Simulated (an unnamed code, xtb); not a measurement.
## CH2AlPTe: which of two structures lies lower

We compare I, `[CH]1=P[Te][AlH]1`, a singlet, with II, a singlet given by its coordinates. Both are isolated molecules in the gas phase, relaxed with r2SCAN-D4/def2-SVP.

I (Å):

```yaml
atoms:
  - { symbol: C, position_ang: [-0.6672, -0.0624, 0.7109] }
  - { symbol: Al, position_ang: [-1.3732, 1.3619, -0.3857] }
  - { symbol: P, position_ang: [-0.5237, 0.6868, 2.2122] }
  - { symbol: Te, position_ang: [-1.3985, 3.0164, 1.5473] }
  - { symbol: H, position_ang: [-0.3679, -1.1156, 0.6233] }
  - { symbol: H, position_ang: [-1.7921, 1.4985, -1.9079] }
```

II (Å):

```yaml
atoms:
  - { symbol: C, position_ang: [-1.4990, 0.9619, -0.1639] }
  - { symbol: Al, position_ang: [-1.6666, 1.5571, 1.9403] }
  - { symbol: P, position_ang: [-0.4742, -0.4054, 0.2540] }
  - { symbol: Te, position_ang: [0.8840, 0.7006, 1.9534] }
  - { symbol: H, position_ang: [-1.0652, 1.9515, -0.3799] }
  - { symbol: H, position_ang: [-2.3734, 0.7418, -0.7949] }
```

Close contacts (Å): C1–Al2 2.19, C1–P3 1.76, Al2–Te4 2.69, P3–Te4 2.44, C1–H5 1.10, C1–H6 1.10.

Task: Estimate E(II) − E(I) at the level CCSD(T)/def2-SVP + ΔMP2/def2-TZVPP.

Result: Calculated at CCSD(T)/def2-SVP + ΔMP2/def2-TZVPP: E(II) − E(I) = +0.239 eV, so structure I lies lower.

How the difference moves with the method:

| level | geometry | E(II) − E(I) (eV) | departure from the last row (eV) | job, with rough time for the two |
| --- | --- | --- | --- | --- |
| GFN2-xTB | GFN2-xTB | +1.300 | +1.061 | optimisation |
| HF/STO-3G | GFN2-xTB | +0.952 | +0.713 | single point, 4.6 s |
| r2SCAN-D4/def2-SVP//GFN2-xTB | GFN2-xTB | +0.285 | +0.046 | single point, 9.9 s |
| r2SCAN-D4/def2-SVP | r2SCAN-D4/def2-SVP | +0.239 | 0.000 | optimisation, 2.2 min |
| HF/def2-SVP | r2SCAN-D4/def2-SVP | +0.834 | +0.595 | part of the CCSD(T) run |
| MP2/def2-SVP | r2SCAN-D4/def2-SVP | +0.304 | +0.065 | part of the CCSD(T) run |
| CCSD(T)/def2-SVP | r2SCAN-D4/def2-SVP | +0.291 | +0.052 | single point |
| CCSD(T)/def2-SVP + ΔMP2/def2-TZVPP | r2SCAN-D4/def2-SVP | +0.239 |  | single point, 99 s |

The levels shown agree on the order. The largest departure from CCSD(T)/def2-SVP + ΔMP2/def2-TZVPP is that of GFN2-xTB, 1.061 eV. The last row adds to CCSD(T) the change of the MP2 difference between the two basis sets, here −0.052 eV.

With harmonic frequencies from r2SCAN-D4/def2-SVP (ideal gas, rigid rotor, one conformer each, 400 K, 1 atm): on the last row, ΔE + ΔZPE = +0.346, ΔH = +0.338, ΔG = +0.364 eV.

The correlated steps freeze 15 core orbitals; the filled d shell of Te is correlated, in a basis made for valence electrons. Atoms past krypton carry core potentials in the def2 sets, other sets are all-electron and non-relativistic, and no spin–orbit term is included. Mirror images aren't counted in ΔG. Programs: unnamed code, xtb 6.7.1; the last row on 1 thread of Intel(R) Xeon(R) Processor @ 2.50GHz (Skylake/Cascade Lake) on a shared host.

Wall-clock times with 6 atoms in the input: unnamed code (12 runs), 1.9 s to 3.4 min each. They ran on one thread of Intel Xeon at 2.5 GHz (Skylake/Cascade Lake). The times give a sense of scale. The machines were shared, and the unnamed code was a development build.
